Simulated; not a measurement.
The mean radii <r> (bohr) of the occupied orbitals of an atom or ion are listed with their occupations. All-electron calculation, Dirac Kohn-Sham, BLYP, spin-unpolarised, spherical densities, finite nucleus; Fermi nuclear charge, rms radius of each element as measured or else 0.836 A^(1/3) + 0.57 fm. Program: a radial shooting solver on a logarithmic mesh with Libxc functionals.

orbital  occ.      <r>
1s1/2       2  0.01143
2s1/2       2  0.04704
2p1/2       2  0.03733
2p3/2       4  0.04918
3s1/2       2   0.1233
3p1/2       2   0.1149
3p3/2       4   0.1360
3d3/2       4   0.1165
3d5/2       6   0.1225
4s1/2       2   0.2651
4p1/2       2   0.2615
4p3/2       4   0.3010
4d3/2       4   0.2936
4d5/2       6   0.3047
4f5/2       6   0.2852
4f7/2       8   0.2904
5s1/2       2   0.5267
5p1/2       2   0.5378
5p3/2       4   0.6094
5d3/2       4   0.6427
5d5/2       6   0.6627
6s1/2       2   0.9662
5f5/2       2   0.7329

Name the element and its charge. Open shells, if any, fill j = l - 1/2 first.

Answer. Z = 103, lawrencium, charge +21: Lr21+ in [Hg] 5f2. The 1s radius gives Z: for a bare nucleus <r> = (2 gamma + 1)/(2Z) with gamma = sqrt(1 - (Z/c)^2), 0.01126 bohr for Z = 103, and screening makes it slightly larger (0.01143 here). The occupations add up to 82, and the charge is Z minus that.

Run time: the run behind this took 0.19 s of wall time on one thread (processor not recorded).
